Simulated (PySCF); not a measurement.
Compound: C₂H₇FOSi₂.
Geometry (PBE0-D3(BJ)/def2-SVP, Å), atoms numbered from 1 in this order:
```xyz
13
C2H7FOSi2 angstrom
F     -3.186    1.508    0.539
C     -2.042    0.908    0.236
C     -1.912   -0.415    0.149
Si    -0.288   -1.194   -0.286
O      0.828    0.027   -0.454
Si     2.351    0.547   -0.052
H     -1.231    1.624    0.069
H     -2.803   -1.026    0.336
H     -0.387   -1.950   -1.570
H      0.148   -2.146    0.783
H      3.319   -0.591   -0.077
H      2.769    1.580   -1.041
H      2.343    1.146    1.316
```

Computed with PBE0-D3(BJ)/def2-SVP geometry optimisation, gas phase in PySCF.

Take the most abundant isotopes and a rigid rotor. The values belong to one conformer with, in the numbering `[F:1]/[CH:2]=[CH:3]/[SiH2:4][O:5][SiH3:6]`, C2–C3–Si4–O5 2°, C3–Si4–O5–Si6 133°.

Q: Give the principal moments of inertia and the rotational constants in MHz.

A: Ia = 123.91, Ib = 500.09, Ic = 607.62 u·Å²; 505379 MHz·u·Å²/I gives A = 4079, B = 1011, C = 831.7 MHz.

Q: Classify the top.

A: An asymmetric top. Ray's parameter κ = (2B − A − C)/(A − C) = -0.890; −1 is the prolate and +1 the oblate limit.

Q: What does the inertial defect say?

A: Not planar: Δ = Ic − Ia − Ib = -16.37 u·Å². For a rigid frame Δ = −2 Σ m c², so Σ m c² = 8.19 u·Å² lies off the ab plane: 6.07 from hydrogen and 2.12 from heavier atoms. The atom farthest from that plane is 1.30 Å away.

Q: Predict some low-J microwave lines.

A: The dipole components are |μa| = 0.86 D, |μb| = 0.18 D, |μc| = 0.23 D. Intensities carry the squares of the components, which stand as 1.00 : 0.05 : 0.07 (a : b : c). Some lines, for components of 0.1 D or more:

```json
{"type": "a", "branch": "Q", "J(Ka,Kc)": "2(1,1) ← 2(1,2)", "MHz": "537", "lower level (cm⁻¹)": "0.281"}
{"type": "b", "branch": "R", "J(Ka,Kc)": "2(0,2) ← 1(1,1)", "MHz": "609", "lower level (cm⁻¹)": "0.164"}
{"type": "a", "branch": "R", "J(Ka,Kc)": "1(0,1) ← 0(0,0)", "MHz": "1842", "lower level (cm⁻¹)": "0.000"}
{"type": "c", "branch": "Q", "J(Ka,Kc)": "2(1,2) ← 2(0,2)", "MHz": "2897", "lower level (cm⁻¹)": "0.184"}
{"type": "c", "branch": "Q", "J(Ka,Kc)": "1(1,1) ← 1(0,1)", "MHz": "3068", "lower level (cm⁻¹)": "0.061"}
{"type": "b", "branch": "Q", "J(Ka,Kc)": "1(1,0) ← 1(0,1)", "MHz": "3247", "lower level (cm⁻¹)": "0.061"}
{"type": "b", "branch": "Q", "J(Ka,Kc)": "2(1,1) ← 2(0,2)", "MHz": "3433", "lower level (cm⁻¹)": "0.184"}
{"type": "a", "branch": "R", "J(Ka,Kc)": "2(1,2) ← 1(1,1)", "MHz": "3506", "lower level (cm⁻¹)": "0.164"}
{"type": "a", "branch": "R", "J(Ka,Kc)": "2(0,2) ← 1(0,1)", "MHz": "3677", "lower level (cm⁻¹)": "0.061"}
{"type": "a", "branch": "R", "J(Ka,Kc)": "2(1,1) ← 1(1,0)", "MHz": "3863", "lower level (cm⁻¹)": "0.170"}
{"type": "b", "branch": "R", "J(Ka,Kc)": "1(1,1) ← 0(0,0)", "MHz": "4910", "lower level (cm⁻¹)": "0.000"}
{"type": "c", "branch": "R", "J(Ka,Kc)": "1(1,0) ← 0(0,0)", "MHz": "5089", "lower level (cm⁻¹)": "0.000"}
{"type": "b", "branch": "R", "J(Ka,Kc)": "2(1,2) ← 1(0,1)", "MHz": "6574", "lower level (cm⁻¹)": "0.061"}
{"type": "c", "branch": "R", "J(Ka,Kc)": "2(1,1) ← 1(0,1)", "MHz": "7110", "lower level (cm⁻¹)": "0.061"}
{"type": "c", "branch": "Q", "J(Ka,Kc)": "2(2,1) ← 2(1,1)", "MHz": "9204", "lower level (cm⁻¹)": "0.299"}
{"type": "b", "branch": "Q", "J(Ka,Kc)": "2(2,0) ← 2(1,1)", "MHz": "9212", "lower level (cm⁻¹)": "0.299"}
{"type": "b", "branch": "Q", "J(Ka,Kc)": "2(2,1) ← 2(1,2)", "MHz": "9741", "lower level (cm⁻¹)": "0.281"}
{"type": "b", "branch": "R", "J(Ka,Kc)": "2(2,1) ← 1(1,0)", "MHz": "13068", "lower level (cm⁻¹)": "0.170"}
{"type": "c", "branch": "R", "J(Ka,Kc)": "2(2,0) ← 1(1,0)", "MHz": "13075", "lower level (cm⁻¹)": "0.170"}
{"type": "c", "branch": "R", "J(Ka,Kc)": "2(2,1) ← 1(1,1)", "MHz": "13247", "lower level (cm⁻¹)": "0.164"}
{"type": "b", "branch": "R", "J(Ka,Kc)": "2(2,0) ← 1(1,1)", "MHz": "13254", "lower level (cm⁻¹)": "0.164"}
```

No PBE0-D3(BJ)/def2-SVP frequencies stand behind this structure, so it isn't proved a minimum. Zero-point vibration and centrifugal distortion are left out. A rigid rotor knows nothing of internal rotation, which can split or shift real lines.

The run took 1.8 min on an Arm Neoverse V2 with one thread, on a shared host, and the process peaked at 0.53 GiB of memory. These figures are those of the optimisation.
